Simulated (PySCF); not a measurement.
A species of formula C8H15P has this rotational fingerprint, computed with PBE0/pcSseg-1 in PySCF (dipole) on a GFN2-xTB geometry, gas phase:

```
Rotational constants : A = 1859, B = 866.6, C = 643.8 MHz
Dipole components    : |μa| = 0.13 D, |μb| = 0.50 D, |μc| = 1.23 D
Inertial defect      : -70.03 u·Å²
κ                    : -0.63
```

Problem. Which structure is it? (One computed conformer of each.)
A. `[CH3:1][CH:2]([CH3:3])[C:4]1=[CH:5][P:6]1[CH:7]([CH3:8])[CH3:9]` with C1–C2–C4–C5 -146°, C5–P6–C7–C8 -85°
B. `[CH:1]#[C:2][P:3]([CH2:4][CH2:5][CH3:6])[CH:7]([CH3:8])[CH3:9]` with C2–P3–C4–C5 69°, P3–C4–C5–C6 179°, C2–P3–C7–C8 171°
C. `[CH3:1][C:2]1=[CH:3][CH2:4][P:5]([CH:6]([CH3:7])[CH3:8])[CH2:9]1` with C4–P5–C6–C7 -166°, C2–C3–C4–P5 14°, C3–C4–P5–C6 80°, C4–P5–C9–C2 18°, C1–C2–C9–P5 167°
D. `CC=[P@]12CC[C@H](CC1)C2`
E. `[CH3:1][CH:2]([CH3:3])[C:4]1=[CH:5][P:6]([CH3:7])[CH2:8][CH2:9]1` with C1–C2–C4–C5 14°, C4–C5–P6–C7 -89°, C5–P6–C8–C9 -19°, P6–C8–C9–C4 23°, C2–C4–C9–C8 165°
F. `[CH3:1][CH:2]1[CH2:3][P:4]([CH:5]2[CH2:6][CH2:7][CH2:8]2)[CH2:9]1` with C3–P4–C5–C6 169°, C1–C2–C3–P4 -135°, C2–C3–P4–C5 -85°, P4–C5–C6–C7 100°, C5–C6–C7–C8 13°

Solution. B. It is C#CP(CCC)C(C)C, an asymmetric top, point group C1. The candidates at the same level (rigid rotor, commonest isotopes):

```json
{"SMILES": "CC1=CCP(C(C)C)C1", "A (MHz)": "2191", "B (MHz)": "963.3", "C (MHz)": "846.3", "μa (D)": "0.79", "μb (D)": "0.49", "μc (D)": "1.14", "Δ (u·Å²)": "-158.18", "point group": "C1", "rotor": "asymmetric top"}
{"SMILES": "CC(C)C1=CP(C)CC1", "A (MHz)": "2464", "B (MHz)": "833.2", "C (MHz)": "785.8", "μa (D)": "1.37", "μb (D)": "1.17", "μc (D)": "0.75", "Δ (u·Å²)": "-168.52", "point group": "C1", "rotor": "near-prolate asymmetric top"}
{"SMILES": "C#CP(CCC)C(C)C", "A (MHz)": "1859", "B (MHz)": "866.6", "C (MHz)": "643.8", "μa (D)": "0.13", "μb (D)": "0.50", "μc (D)": "1.23", "Δ (u·Å²)": "-70.03", "point group": "C1", "rotor": "asymmetric top"}
{"SMILES": "CC1CP(C2CCC2)C1", "A (MHz)": "3618", "B (MHz)": "757.2", "C (MHz)": "722.4", "μa (D)": "0.40", "μb (D)": "0.00", "μc (D)": "1.39", "Δ (u·Å²)": "-107.56", "point group": "Cs", "rotor": "near-prolate asymmetric top"}
{"SMILES": "CC=[P@]12CC[C@H](CC1)C2", "A (MHz)": "2532", "B (MHz)": "1096", "C (MHz)": "999.7", "μa (D)": "2.90", "μb (D)": "0.96", "μc (D)": "0.39", "Δ (u·Å²)": "-155.09", "point group": "C1", "rotor": "asymmetric top"}
{"SMILES": "CC(C)C1=CP1C(C)C", "A (MHz)": "2197", "B (MHz)": "838.6", "C (MHz)": "727.4", "μa (D)": "1.33", "μb (D)": "0.41", "μc (D)": "1.29", "Δ (u·Å²)": "-137.87", "point group": "C1", "rotor": "asymmetric top"}
```

`CC(C)C1=CP(C)CC1` has A 33 % too high; `CC1CP(C2CCC2)C1` has A 95 % too high; `CC(C)C1=CP1C(C)C` has A 18 % too high; `CC1=CCP(C(C)C)C1` has C 31 % too high; `CC=[P@]12CC[C@H](CC1)C2` has C 55 % too high. No structure here is proved a minimum.

Cost: 6 timed runs behind this (PBE0/pcSseg-1 NMR shielding; inputs of 24 atoms) took 54 s to 2.2 min of wall time each (median 59 s), on one thread of Arm Neoverse N1 or Arm Neoverse V1 (where recorded). Some hosts were shared with other jobs, which can slow a run.
